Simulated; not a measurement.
Kinetic energies: the exact non-interacting value of the Kohn-Sham orbitals and orbital-free approximations, in hartree. Species: Fe3+ [Ar] 3d5; P [Ne] 3s2 3p3. Calculated with a radial shooting solver on a logarithmic mesh with Libxc functionals: non-relativistic Kohn-Sham, exchange-only LDA, spin-polarised, spherical densities, point nucleus. Every spin shell is full or empty, so the densities are truly spherical. Functionals are evaluated on that one density, not self-consistently.

functional         Fe3+        P
exact           1257.11  338.889
Thomas-Fermi     1174.7   313.84
von Weizsacker   654.96   209.47
TF + vW          1829.6   523.31
TF + vW/9        1247.5   337.11
TF + vW/5        1305.7   355.73
LC94             1256.9   339.44
APBEK            1258.1   339.88
revAPBEK         1261.5   341.14
Perdew 92        1247.6   337.16
Thakkar          1252.0   338.79
Pearson          1240.5   333.42
LKT              1572.6   444.86
PG1              1508.6   424.83
DePristo-Kress   1256.0   339.05
Ernzerhof        1253.1   339.29

Of two timed runs behind this, the shorter needed 0.3 s of wall time and the longer 0.32 s, on one thread (processor not recorded).
